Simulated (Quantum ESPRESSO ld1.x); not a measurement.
Results of a calculation; reference values are marked as such.
Problem. These are the eigenvalues of the occupied orbitals of an atom or ion with whole-number occupations (Ry). Code: ld1.x of Quantum ESPRESSO 7.5. Model: Dirac Kohn-Sham, LDA (Slater exchange, Perdew-Zunger correlation), spin-unpolarised, spherical densities, point nucleus.

| orbital | eigenvalue |
|---|---|
| 1s1/2 | -8941.77 |
| 2s1/2 | -1844.14 |
| 2p1/2 | -1786.39 |
| 2p3/2 | -1489.33 |
| 3s1/2 | -614.438 |
| 3p1/2 | -588.888 |
| 3p3/2 | -518.412 |
| 3d3/2 | -479.171 |
| 3d5/2 | -464.838 |
| 4s1/2 | -283.127 |
| 4p1/2 | -271.754 |
| 4p3/2 | -248.649 |
| 4d3/2 | -231.414 |
| 4d5/2 | -226.713 |

Which element is it, and in what charge state? The configuration may be excited. Open shells, if any, are shared by 2j + 1.

Solution. Z = 93, neptunium, charge +53: Np53+ in [Kr] 4d4. The list shows which subshells hold electrons but not how many an open one holds; the 1s level, -4470.9 hartree, gives Z - s = 94.6 by -(Z - s)^2/2, which with screening and relativity narrows Z to a few neighbours, and the depths of the outer levels then fix element, charge and occupations together.

Timing: the calculation behind this took 1.1 s (wall time) on one thread (processor not recorded).
